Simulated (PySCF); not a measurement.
Level dependence for SMILES c1(Br)ccc(C)cc1, C7H7Br

Geometry:
| atom | x (Å) | y (Å) | z (Å) |
| --- | --- | --- | --- |
| C1 | -2.077 | -0.271 | 0.210 |
| C2 | -0.582 | -0.163 | 0.133 |
| C3 | 0.231 | -1.299 | 0.232 |
| C4 | 1.617 | -1.212 | 0.131 |
| C5 | 2.210 | 0.032 | -0.071 |
| Br6 | 4.089 | 0.162 | -0.205 |
| C7 | 1.428 | 1.182 | -0.170 |
| C8 | 0.044 | 1.073 | -0.067 |
| H9 | -2.388 | -1.136 | 0.813 |
| H10 | -2.515 | -0.396 | -0.794 |
| H11 | -2.524 | 0.632 | 0.650 |
| H12 | -0.229 | -2.278 | 0.394 |
| H13 | 2.237 | -2.107 | 0.212 |
| H14 | 1.900 | 2.154 | -0.324 |
| H15 | -0.565 | 1.978 | -0.141 |

Two-component X2C with spin–orbit coupling, PySCF, PBE0-D3(BJ)/def2-SVP geometry. At PBE0/pcSseg-1 (x2c-TZVPall-2c with free s on Br), spin–orbit X2C: σ(Br, atom 6), ppm = 2366; σ(C5), ppm = 57.6; Vzz(Br, atom 6), au = 7.910.

How do these values move with PBE/pcJ-1 (dyall-v2z on Br), spin–orbit X2C; B3LYP/pcJ-1 (dyall-v2z on Br), spin–orbit X2C; BHandHLYP/pcJ-1 (dyall-v2z on Br), spin–orbit X2C; KT2/pcJ-1 (dyall-v2z on Br), spin–orbit X2C; PBE0/pcJ-1 (dyall-v2z on Br), spin–orbit X2C?

Results:


```json
{"level": "PBE/pcJ-1 (dyall-v2z on Br), spin–orbit X2C", "σ(Br, atom 6), ppm": "2251", "σ(C5), ppm": "52.0", "Vzz(Br, atom 6), au": "7.973", "basis functions": "342"}
{"level": "B3LYP/pcJ-1 (dyall-v2z on Br), spin–orbit X2C", "σ(Br, atom 6), ppm": "2302", "σ(C5), ppm": "50.6", "Vzz(Br, atom 6), au": "8.204", "basis functions": "342"}
{"level": "BHandHLYP/pcJ-1 (dyall-v2z on Br), spin–orbit X2C", "σ(Br, atom 6), ppm": "2418", "σ(C5), ppm": "57.0", "Vzz(Br, atom 6), au": "8.316", "basis functions": "342"}
{"level": "KT2/pcJ-1 (dyall-v2z on Br), spin–orbit X2C", "σ(Br, atom 6), ppm": "2311", "σ(C5), ppm": "67.3", "Vzz(Br, atom 6), au": "7.762", "basis functions": "342"}
{"level": "PBE0/pcJ-1 (dyall-v2z on Br), spin–orbit X2C", "σ(Br, atom 6), ppm": "2355", "σ(C5), ppm": "57.1", "Vzz(Br, atom 6), au": "8.111", "basis functions": "342"}
```

σ(Br, atom 6), ppm: from 2251 (PBE/pcJ-1 (dyall-v2z on Br), spin–orbit X2C) to 2418 (BHandHLYP/pcJ-1 (dyall-v2z on Br), spin–orbit X2C). σ(C5), ppm: from 50.6 (B3LYP/pcJ-1 (dyall-v2z on Br), spin–orbit X2C) to 67.3 (KT2/pcJ-1 (dyall-v2z on Br), spin–orbit X2C). Vzz(Br, atom 6), au: from 7.762 (KT2/pcJ-1 (dyall-v2z on Br), spin–orbit X2C) to 8.316 (BHandHLYP/pcJ-1 (dyall-v2z on Br), spin–orbit X2C).

Cost: 6 timed runs behind this (inputs of 15 atoms) took 2.7 to 8.1 min of wall time each (median 5.2 min), on one thread of Arm Neoverse V1 or Arm Neoverse V2. Of these: PBE/pcJ-1 Br:dyall-v2z NMR shielding, 2.7 min; KT2/pcJ-1 Br:dyall-v2z NMR shielding, 3.2 min; B3LYP/pcJ-1 Br:dyall-v2z NMR shielding, 7.2 min; PBE0/pcJ-1 Br:dyall-v2z NMR shielding, 7.5 min; BHandHLYP/pcJ-1 Br:dyall-v2z NMR shielding, 8.1 min. Each time covers all that its run computed. The hosts were shared with other jobs.
